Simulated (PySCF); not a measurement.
Gas-phase reaction: 2 CF3Br ⇌ 2 BrF + C2F4

Energies from PySCF (xtb for GFN2), thermal terms from the rigid-rotor harmonic-oscillator model, ideal gas at 1 bar. † marks an energy on the PBE0/def2-TZVP geometry and frequencies; other levels use their own. CCSD(T) freezes the core. 6-31G* has spherical d functions here. All species are closed-shell singlets. B3LYP is the form with VWN-RPA correlation. Br: all electrons, no relativistic terms. CCSD(T) isn't extrapolated to the basis-set limit; its ΔH°(298 K) is 558.5 kJ in def2-SVP and 527.8 kJ in def2-TZVPP. The harmonic model lacks anharmonicity and excited electronic states, which grow with temperature; levels with a mode under 35 cm⁻¹ are left out.

| level | ΔE electronic, kJ | ΔH°(298 K), kJ | ΔS°(298 K), J/K | ΔG°(1000 K), kJ |
|---|---|---|---|---|
| B3LYP/6-31G* | 538 | 531 | 161 | 370 |
| B3LYP/def2-TZVP† | 482 | 477 | 161 | 316 |
| BLYP/def2-TZVP† | 443 | 438 | 161 | 278 |
| CCSD(T)/def2-TZVPP† | 533 | 528 | 161 | 367 |
| GFN2-xTB | 348 | 343 | 161 | 183 |
| HF/6-31G* | 587 | 579 | 163 | 416 |
| M06-2X/def2-TZVP† | 540 | 535 | 161 | 374 |
| PBE0/def2-QZVP† | 519 | 514 | 161 | 353 |
| PBE0/def2-SVP† | 583 | 577 | 161 | 417 |
| r2SCAN/def2-TZVP† | 547 | 541 | 161 | 381 |
| LDA/def2-TZVP† | 565 | 560 | 161 | 400 |
ΔH° is lowest at GFN2-xTB and highest at HF/6-31G*. No reference value is set beside these.
